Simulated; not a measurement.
Initial-state core-level shifts of neutral roentgenium when its valence configuration changes from [Rn] 5f14 6d10 7s1. All-electron calculation, non-relativistic Kohn-Sham, SCAN, spin-unpolarised, spherical densities, point nucleus; meta-GGA in the generalised Kohn-Sham scheme; relativity is left out, which matters for an element this heavy. Program: a radial shooting solver on a logarithmic mesh with Libxc functionals. Shifts are changes of the shell-averaged eigenvalues in eV (positive: less bound); the change of the density at the nucleus, which sets a Mossbauer isomer shift, is in e/bohr^3, on a base of 9.933e+05.

valence                     3p       4d       5s       5p  density at nucleus
5f14 6d9.5 7s1 7p0.5    -2.686   -2.678   -2.667   -2.667               +3.24
5f14 6d10 7s0.5 7p0.5   -0.862   -0.867   -0.871   -0.871               -8.08
5f14 6d9 7s1 7p1        -5.225   -5.207   -5.180   -5.180               +6.44
5f14 6d9 7p2            -6.500   -6.490   -6.469   -6.468              -13.42
5f13 6d10 7s1 7p1      -15.928  -15.314  -13.595  -13.449              +30.19
5f14 6d8 7s1 7p2       -10.165  -10.118  -10.044  -10.043              +13.88
5f13 6d10 7s1.5 7p0.5  -15.216  -14.598  -12.876  -12.730              +39.76

Time and hardware: 8 timed runs behind this took 0.15 to 0.16 s of wall time each (median 0.16 s), on one thread (processor not recorded).
